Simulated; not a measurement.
Species: CH$_{5}$AlSi, SMILES `[AlH2][C][SiH3]` (charge 0, multiplicity 3).

### Question
Give a relaxed geometry from PBE0-D3(BJ)/def2-TZVP.

### Answer
Several could match; the one computed here: the end point of this relaxation (other conformers can exist; outside a Z-matrix the atoms follow the SMILES, hydrogens last).
Z-matrix (Å, degrees):
```
C
Si 1 1.8292
H 2 1.4895 1 110.91
H 2 1.4896 3 108.47 1 -121.40
H 2 1.4897 3 108.55 4 -117.87
Al 1 1.9100 5 148.95 2 179.92
H 6 1.5845 1 119.22 5 75.34
H 6 1.5845 7 121.58 1 180.00
```
